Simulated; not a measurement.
Isolated molecules relaxed with PBE0-D4/def2-TZVP; ΔE leaves out vibrations. CCSD(T)/CBS is the MP2 limit (def2-TZVPP, def2-QZVPP) plus CCSD(T) − MP2 in def2-TZVPP, frozen cores. Functionals use def2-TZVPP. B3LYP here is the variant with VWN-RPA as its local correlation; programs differ in this. Each species was taken in one conformer, which may not be the lowest.

Reaction (redistribution): `CB[SiH2]SC` + `N[SiH2]C(O)F` → `CS[SiH2][SiH2]N` + `CBC(O)F`

```csv
level,ΔE (kJ/mol),difference from CCSD(T)/CBS
PBE-D4,-20.0,-1.1
r2SCAN-D4,-18.6,0.3
PBE0-D4,-21.5,-2.6
B3LYP-D4,-20.7,-1.8
ωB97X-V,-18.7,0.2
ωB97M-V,-16.5,2.4
B2PLYP,-18.1,0.8
PBE,-18.1,0.8
r2SCAN,-17.9,1.0
PBE0,-19.5,-0.6
B3LYP,-17.8,1.1
HF/def2-TZVPP,-22.5,-3.6
MP2/def2-TZVPP,-18.4,0.5
SCS-MP2/def2-TZVPP,-18.3,0.6
CCSD/def2-TZVPP,-19.1,-0.2
CCSD(T)/def2-TZVPP,-18.4,0.5
HF/def2-QZVPP,-22.3,-3.4
MP2/def2-QZVPP,-18.6,0.3
SCS-MP2/def2-QZVPP,-18.5,0.4
HF/CBS(def2),-22.3,-3.4
MP2/CBS(def2),-19.0,-0.1
CCSD/CBS(def2),-19.6,-0.7
CCSD(T)/CBS,-18.9,0
```

Largest T1 diagnostic among the species: 0.012.

In def2-TZVPP, CCSD(T) changes the Hartree–Fock value by +4.1 kJ/mol (the triples alone add +0.7 kJ/mol) and MP2 changes it by +4.1 kJ/mol.

CCSD(T)/CBS has its own doubt, a few kJ/mol and more with outer-core shells, so smaller differences from it don't rank the levels.

Wall times of runs on species here (11 to 14 atoms): PBE0-D4/def2-TZVPP single point (4 runs), 2 to 4.8 s each on 2 to 4 threads, plus one NVIDIA H100 GPU for one of the runs; PBE0-D4/def2-TZVP vibrational analysis, 4.3 min on 4 threads. They ran on various AMD EPYC and Arm Neoverse processors (where recorded). Some hosts and some GPUs were shared, so the times are rough. The program was a development build.
